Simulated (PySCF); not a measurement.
Calculation: TPSSh-D3(BJ)/def2-TZVP // CAM-B3LYP-D3(BJ)/def2-TZVP (PySCF 2.14.0).

```python
import json, numpy as np
from pyscf import gto, dft
from fastk import lowrank_exchange
atoms = """
B      0.169636    -1.264523     0.287754
C     -1.079037    -0.741871     0.110652
C     -0.139663     0.521836    -0.121837
B      1.306613    -0.201344     0.108732
H     -2.149178    -0.753844     0.060126
H     -0.301806     1.309413     0.617839
H     -0.215446     0.922562    -1.135438
H      2.408882     0.207772     0.072173
"""
def scf(charge, spin, dm0=None):
    mol = gto.M(atom=atoms, basis='def2-tzvp', ecp={}, charge=charge, spin=spin, verbose=4, max_memory=3780)
    mf = dft.KS(mol, xc='tpssh').density_fit(auxbasis="def2-universal-jkfit")
    mf.disp = 'd3bj'
    mf.grids.level = 3
    mf.conv_tol = 1e-8
    mf.max_cycle = 60
    mf.kernel(dm0)
    if not mf.converged:
        mf = mf.newton().run(mf.mo_coeff, mf.mo_occ).undo_soscf()
    return mf
mf = scf(0, 0)
lowrank_exchange(mf)  # same exchange matrices as the stock routine, built faster for response steps
e, occ = np.ravel(mf.mo_energy), np.ravel(mf.mo_occ)
ev = 27.211386245988
occupied, empty = np.sort(e[occ > 0]) * ev, np.sort(e[occ == 0]) * ev
print("highest occupied levels (eV):", np.round(occupied[-6:], 3))
print("lowest empty levels (eV):", np.round(empty[:6], 3))
res = dict(converged=bool(mf.converged), energy=mf.e_tot, dispersion=float(mf.get_dispersion()) if mf.do_disp() else 0.0, nlc=bool(mf.do_nlc()), nao=mf.mol.nao, cycles=mf.cycles,
           occupied=occupied[-8:].tolist(), empty=empty[:8].tolist(), dipole=mf.dip_moment().tolist(), s2=float(mf.spin_square()[0]),
           mulliken=mf.mulliken_pop(verbose=3)[1].tolist(), meta_lowdin=mf.mulliken_meta(verbose=3)[1].tolist())
mf.grids = dft.gen_grid.Grids(mf.mol).set(level=2).build()  # coarser grid for the response steps
for singlet, n in ((True, 6), (False, 3)):
    td = mf.TDA(); td.singlet = singlet; td.nstates = n; td.conv_tol = 1e-4; td.kernel(); td.analyze(verbose=3)
    res["singlets" if singlet else "triplets"] = dict(e=(td.e * ev).tolist(), converged=np.ravel(td.converged).tolist(), f=td.oscillator_strength().tolist() if singlet else None)
dm = mf.make_rdm1()
res["vertical"] = []
for charge, spin in [(1, 1)]:
    ion = scf(charge, spin, np.array([dm / 2, dm / 2]) if dm.ndim == 2 else dm.sum(0))
    res["vertical"].append(dict(charge=charge, spin=spin, energy=ion.e_tot, converged=bool(ion.converged), s2=float(ion.spin_square()[0]), homo=float(np.ravel(ion.mo_energy)[np.ravel(ion.mo_occ) > 0].max() * ev)))
json.dump(res, open("result.json", "w"))
```

Output (fastk is a local helper that only speeds up exchange builds; the second block of atomic charges is the meta-Löwdin one):

```
nuclear repulsion = 82.4088625826965
number of shells = 60
number of NR pGTOs = 216
number of NR cGTOs = 148
basis = def2-tzvp
ecp = {}

******** <class 'pyscf.df.df_jk.DFRKS'> ********
method = DFRKS
initial guess = minao
damping factor = 0
level_shift factor = 0
DIIS = <class 'pyscf.scf.diis.CDIIS'>
diis_start_cycle = 1
diis_space = 8
diis_damp = 0
SCF conv_tol = 1e-08
SCF conv_tol_grad = None
SCF max_cycles = 60
direct_scf = False
XC library pyscf.dft.libxc version 7.1.2
    S. Lehtola, C. Steigemann, M. J. T. Oliveira, and M. A. L. Marques,  SoftwareX 7, 1–5 (2018)
XC functionals = tpssh
    V. N. Staroverov, G. E. Scuseria, J. Tao, and J. P. Perdew,  J. Chem. Phys. 119, 12129 (2003)
radial grids:
    Treutler-Ahlrichs [JCP 102, 346 (1995); DOI:10.1063/1.469408] (M4) radial grids

becke partition: Becke, JCP 88, 2547 (1988); DOI:10.1063/1.454033
grids dens level: 3
symmetrized grids: False
small_rho_cutoff = 0
Initial guess from minao.
tot grids = 95560
******** <class 'pyscf.df.df.DF'> ********
auxbasis = def2-universal-jkfit
Calc dispersion correction with DFTD3.
Parameters: xc=tpssh, version=d3bj, atm=False
init E= -128.639706830068
  HOMO = -0.28525566432957  LUMO = -0.164839258352579  gap/eV = 3.27670
cycle= 1 E= -128.207786689715  delta_E= 0.432  |g|= 0.399  |ddm|= 2.21
  HOMO = -0.148598958756425  LUMO = -0.0517735427695314  gap/eV = 2.63475
cycle= 2 E= -128.132254730902  delta_E= 0.0755  |g|= 0.632  |ddm|= 0.841
  HOMO = -0.223147909054443  LUMO = -0.0846324509338423  gap/eV = 3.76920
cycle= 3 E= -128.236865138695  delta_E= -0.105  |g|= 0.228  |ddm|= 0.572
  HOMO = -0.223153409148225  LUMO = -0.0974118306756342  gap/eV = 3.42160
cycle= 4 E= -128.253358535031  delta_E= -0.0165  |g|= 0.0413  |ddm|= 0.187
  HOMO = -0.222054888002146  LUMO = -0.0970898836062482  gap/eV = 3.40047
cycle= 5 E= -128.253779222751  delta_E= -0.000421  |g|= 0.0133  |ddm|= 0.0366
  HOMO = -0.221558683857698  LUMO = -0.0956393226271643  gap/eV = 3.42644
cycle= 6 E= -128.253824015593  delta_E= -4.48e-05  |g|= 0.00328  |ddm|= 0.0115
  HOMO = -0.221730328408119  LUMO = -0.0956914671382414  gap/eV = 3.42969
cycle= 7 E= -128.25382652131  delta_E= -2.51e-06  |g|= 0.0011  |ddm|= 0.00345
  HOMO = -0.221707313698305  LUMO = -0.0957529699057282  gap/eV = 3.42739
cycle= 8 E= -128.253826915233  delta_E= -3.94e-07  |g|= 0.000252  |ddm|= 0.00111
  HOMO = -0.221714357195321  LUMO = -0.0957365984002934  gap/eV = 3.42803
cycle= 9 E= -128.253826935474  delta_E= -2.02e-08  |g|= 4.31e-05  |ddm|= 0.000271
  HOMO = -0.221712473146351  LUMO = -0.0957385558435409  gap/eV = 3.42792
cycle= 10 E= -128.253826936103  delta_E= -6.29e-10  |g|= 6.97e-06  |ddm|= 4.37e-05
  HOMO = -0.221710908033284  LUMO = -0.095738164051216  gap/eV = 3.42789
Extra cycle  E= -128.253826936042  delta_E= 6.04e-11  |g|= 1.56e-05  |ddm|= 1.47e-05
converged SCF energy = -128.253826936042
highest occupied levels (eV): [-12.168 -11.557  -9.605  -8.933  -7.605  -6.033]
lowest empty levels (eV): [-2.605 -0.814  0.995  1.833  1.942  1.965]
Calc dispersion correction with DFTD3.
Parameters: xc=tpssh, version=d3bj, atm=False
Dipole moment(X, Y, Z, Debye): -0.30120,  1.12238, -0.26294
 ** Mulliken atomic charges  **
charge of    0B =     -0.30594
charge of    1C =     -0.04610
charge of    2C =     -0.18254
charge of    3B =      0.07947
charge of    4H =      0.15860
charge of    5H =      0.10694
charge of    6H =      0.10692
charge of    7H =      0.08265
 ** Mulliken atomic charges  **
charge of    0B =     -0.08141
charge of    1C =     -0.18985
charge of    2C =     -0.18054
charge of    3B =      0.05142
charge of    4H =      0.14707
charge of    5H =      0.10794
charge of    6H =      0.10795
charge of    7H =      0.03743
tot grids = 66320

******** <class 'pyscf.tdscf.rks.TDA'> for <class 'pyscf.df.df_jk.DFRKS'> ********
nstates = 6 singlet
deg_eia_thresh = 1.000e-03
wfnsym = None
conv_tol = 0.0001
eigh lindep = 1e-12
eigh level_shift = 0
eigh max_cycle = 100

Excitation energies (eV)
[3.78061815 4.34713326 4.51813034 5.63962248 6.28531899 6.54011433]

** Singlet excitation energies and oscillator strengths **
Excited State   1:      3.78062 eV    327.95 nm  f=0.0957
Excited State   2:      4.34713 eV    285.21 nm  f=0.0014
Excited State   3:      4.51813 eV    274.41 nm  f=0.0189
Excited State   4:      5.63962 eV    219.84 nm  f=0.0000
Excited State   5:      6.28532 eV    197.26 nm  f=0.0020
Excited State   6:      6.54011 eV    189.57 nm  f=0.0046

******** <class 'pyscf.tdscf.rks.TDA'> for <class 'pyscf.df.df_jk.DFRKS'> ********
nstates = 3 triplet
deg_eia_thresh = 1.000e-03
wfnsym = None
conv_tol = 0.0001
eigh lindep = 1e-12
eigh level_shift = 0
eigh max_cycle = 100

Excitation energies (eV)
[2.00049934 3.67086543 4.05579915]

** Triplet excitation energies and oscillator strengths **
Excited State   1:      2.00050 eV    619.77 nm  f=0.0000
Excited State   2:      3.67087 eV    337.75 nm  f=0.0000
Excited State   3:      4.05580 eV    305.70 nm  f=0.0000

nuclear repulsion = 82.4088625826965
number of shells = 60
number of NR pGTOs = 216
number of NR cGTOs = 148
basis = def2-tzvp
ecp = {}

******** <class 'pyscf.df.df_jk.DFUKS'> ********
method = DFUKS
initial guess = minao
damping factor = 0
level_shift factor = 0
DIIS = <class 'pyscf.scf.diis.CDIIS'>
diis_start_cycle = 1
diis_space = 8
diis_damp = 0
SCF conv_tol = 1e-08
SCF conv_tol_grad = None
SCF max_cycles = 60
direct_scf = False
number electrons alpha = 13  beta = 12
XC library pyscf.dft.libxc version 7.1.2
    S. Lehtola, C. Steigemann, M. J. T. Oliveira, and M. A. L. Marques,  SoftwareX 7, 1–5 (2018)
XC functionals = tpssh
    V. N. Staroverov, G. E. Scuseria, J. Tao, and J. P. Perdew,  J. Chem. Phys. 119, 12129 (2003)
radial grids:
    Treutler-Ahlrichs [JCP 102, 346 (1995); DOI:10.1063/1.469408] (M4) radial grids

becke partition: Becke, JCP 88, 2547 (1988); DOI:10.1063/1.454033
grids dens level: 3
symmetrized grids: False
small_rho_cutoff = 0
tot grids = 95560
******** <class 'pyscf.df.df.DF'> ********
auxbasis = def2-universal-jkfit
Calc dispersion correction with DFTD3.
Parameters: xc=tpssh, version=d3bj, atm=False
init E= -128.253826936042
  alpha nocc = 13  HOMO = -0.221713746283962  LUMO = -0.0957380814534119
  beta  nocc = 12  HOMO = -0.27947524837548  LUMO = -0.221713746283964

WARN: HOMO -0.221713746283962 >= LUMO -0.221713746283964

cycle= 1 E= -127.889196492744  delta_E= 0.365  |g|= 0.234  |ddm|= 0.409
  alpha nocc = 13  HOMO = -0.569576172436935  LUMO = -0.360703694565544
  beta  nocc = 12  HOMO = -0.562666008973121  LUMO = -0.511526372276013
  HOMO = -0.562666008973  LUMO = -0.511526372276  gap/eV = 1.39158
cycle= 2 E= -127.876031383522  delta_E= 0.0132  |g|= 0.316  |ddm|= 0.464
  alpha nocc = 13  HOMO = -0.526365655889128  LUMO = -0.326585191622252
  beta  nocc = 12  HOMO = -0.53905909941772  LUMO = -0.439056359498238
  HOMO = -0.526365655889  LUMO = -0.439056359498  gap/eV = 2.37581
cycle= 3 E= -127.930866063761  delta_E= -0.0548  |g|= 0.0535  |ddm|= 0.219
  alpha nocc = 13  HOMO = -0.518749149583897  LUMO = -0.314540034715336
  beta  nocc = 12  HOMO = -0.519064809783128  LUMO = -0.425573378540955
  HOMO = -0.518749149584  LUMO = -0.425573378541  gap/eV = 2.53544
cycle= 4 E= -127.932188598635  delta_E= -0.00132  |g|= 0.0313  |ddm|= 0.0608
  alpha nocc = 13  HOMO = -0.51748470441452  LUMO = -0.313815316520923
  beta  nocc = 12  HOMO = -0.521771194357413  LUMO = -0.42158091729873
  HOMO = -0.517484704415  LUMO = -0.421580917299  gap/eV = 2.60967
cycle= 5 E= -127.932724908084  delta_E= -0.000536  |g|= 0.00589  |ddm|= 0.0219
  alpha nocc = 13  HOMO = -0.518015720061895  LUMO = -0.313568910309106
  beta  nocc = 12  HOMO = -0.522279533549957  LUMO = -0.42106979165114
  HOMO = -0.518015720062  LUMO = -0.421069791651  gap/eV = 2.63803
cycle= 6 E= -127.932740312822  delta_E= -1.54e-05  |g|= 0.00426  |ddm|= 0.00846
  alpha nocc = 13  HOMO = -0.518397303909653  LUMO = -0.313630597850691
  beta  nocc = 12  HOMO = -0.522368186146901  LUMO = -0.420976869892765
  HOMO = -0.51839730391  LUMO = -0.420976869893  gap/eV = 2.65095
cycle= 7 E= -127.932753093615  delta_E= -1.28e-05  |g|= 0.00135  |ddm|= 0.00436
  alpha nocc = 13  HOMO = -0.518499988502708  LUMO = -0.313669634106585
  beta  nocc = 12  HOMO = -0.522518097185234  LUMO = -0.420957773576557
  HOMO = -0.518499988503  LUMO = -0.420957773577  gap/eV = 2.65426
cycle= 8 E= -127.93275465701  delta_E= -1.56e-06  |g|= 0.000261  |ddm|= 0.00175
  alpha nocc = 13  HOMO = -0.518482121743831  LUMO = -0.313631583242877
  beta  nocc = 12  HOMO = -0.522522902425138  LUMO = -0.420944685288255
  HOMO = -0.518482121744  LUMO = -0.420944685288  gap/eV = 2.65413
cycle= 9 E= -127.93275473929  delta_E= -8.23e-08  |g|= 8.03e-05  |ddm|= 0.000508
  alpha nocc = 13  HOMO = -0.518474136815901  LUMO = -0.313642165680681
  beta  nocc = 12  HOMO = -0.522529823694905  LUMO = -0.420937846678466
  HOMO = -0.518474136816  LUMO = -0.420937846678  gap/eV = 2.65410
cycle= 10 E= -127.932754744826  delta_E= -5.54e-09  |g|= 4.22e-05  |ddm|= 0.000138
  alpha nocc = 13  HOMO = -0.518481485667595  LUMO = -0.313632129532197
  beta  nocc = 12  HOMO = -0.522521559431686  LUMO = -0.420943759637206
  HOMO = -0.518481485668  LUMO = -0.420943759637  gap/eV = 2.65414
Extra cycle  E= -127.932754744778  delta_E= 4.81e-11  |g|= 4.69e-05  |ddm|= 7.64e-05
converged SCF energy = -127.932754744778  <S^2> = 0.75485943  2S+1 = 2.0048535
```

Cost: around 6 core-minutes (rough).
